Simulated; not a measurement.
`[SiH3][Zn][Cl]` + HCl → `[Cl][Zn][Cl]` + SiH₄  (cleavage of the Zn–Si bond)

Program: an electronic-structure code. Geometries: PBE0-D4/def2-TZVP. ΔE: electronic, gas phase. CCSD(T)/CBS adds triple-zeta CCSD(T) − MP2 to the extrapolated MP2 energy (def2 sets, frozen cores). This one scheme is used for every species. DFT in def2-TZVPP. Scalar relativity is left out up to krypton.

`[SiH3][Zn][Cl]`:

Cartesian coordinates in Å:
```
Si -0.267 0.162 -0.816
Zn 0.452 -0.275 1.378
Cl 1.100 -0.667 3.354
H -1.518 -0.585 -1.116
H -0.535 1.614 -0.999
H 0.769 -0.249 -1.801
```

HCl:

```xyz
2

Cl    0.291   -0.302    0.483
H    -0.291    0.302   -0.483
```

`[Cl][Zn][Cl]`:

Cartesian coordinates in Å:
```
Cl 0.149 0.411 -2.037
Zn 0.000 0.000 0.000
Cl -0.148 -0.410 2.037
```

SiH₄:

```xyz
5

Si    0.000    0.000    0.000
H     1.174    0.223    0.880
H     0.193   -1.252   -0.774
H    -0.142    1.144   -0.936
H    -1.226   -0.115    0.830
```

| level | ΔE (kcal/mol) |
| --- | --- |
| r2SCAN-D4 | -19.8 |
| PBE-QIDH | -21.6 |
| revPBE | -16.7 |
| MP2/def2-SVP | -22.0 |
| CCSD/def2-SVP | -21.7 |
| CCSD/def2-TZVPP | -22.1 |
| HF/def2-QZVPP | -30.1 |
| MP2/def2-QZVPP | -23.0 |

What does CCSD(T)/CBS give? (Best estimate.)

The program gave: -22.2 kcal/mol. The listed levels differ from it by 2.4, 0.6, 5.5, 0.2, 0.5, 0.1, -7.9, -0.8 kcal/mol.

Largest T1 diagnostic among the species: 0.014.

In def2-TZVPP, CCSD(T) changes the Hartree–Fock value by +7.8 kcal/mol (the triples alone add +0.8 kcal/mol) and MP2 by +7.0 kcal/mol. From r2SCAN to r2SCAN0 (25 % exact exchange), in def2-TZVPP and without D4, ΔE moves by −1.3 kcal/mol.

Wall-clock times of runs on species here (2 to 6 atoms): CCSD(T)/def2-SVP single point (2 runs), 0.1 to 0.15 s each on 2 threads; PBE0-D4/def2-TZVPP single point (4 runs), 0.2 to 3.3 s each on 2 to 4 threads; PBE0-D4/def2-TZVP relaxation (4 runs), 0.65 to 12 s each on 2 to 4 threads; PBE0-D4/def2-TZVP vibrational analysis (4 runs), 1.5 to 77 s each on 2 to 4 threads. The processor was Arm Neoverse V2 (where recorded). Some hosts were shared, and the program was a development build.
